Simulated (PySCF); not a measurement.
Ga(H)2(F)(AsH3) (AsFGaH5), SMILES [AsH3].[F][GaH2] (of its parts, which are bonded in the computed structure), neutral, multiplicity 1. Atoms are numbered in the order given.

```xyz
8

Ga     0.3513    -1.2795     0.0000
H      0.9754    -1.5168     1.4180
H      0.9754    -1.5168    -1.4180
F     -1.4406    -1.2633     0.0000
As     0.0258     1.4423     0.0000
H     -0.8569     1.9250     1.1322
H     -0.8569     1.9250    -1.1322
H      0.9867     2.6202     0.0000
```
Charge 0, spin multiplicity 1.

The structure is a stationary point at B3LYP-D3(BJ)/def2-SVP. The structure was generated by enumeration; whether it is a known compound was not checked.

The numbers are results of KT2/pcSseg-1 (PySCF), not measurements.

GIAO shieldings, no solvent; atoms alike by connectivity are averaged. δ = σ(ref) − σ: ¹H against TMS (σ = 31.47 ppm); ¹⁹F against CFCl3 (σ = 127.1 ppm); ⁷⁵As against AsH3 (σ = 1919.7 ppm), references at their B3LYP-D3(BJ)/def2-TZVP geometries, non-relativistic.

| nucleus | atoms | count | δ (ppm) |
|---|---|---|---|
| ¹H | H2, H3 | 2 | 5.71 |
| ¹H | H6, H7, H8 | 3 | 3.75 |
| ¹⁹F | F4 | 1 | -214.8 |
| ⁷⁵As | As5 | 1 | 114.2 |
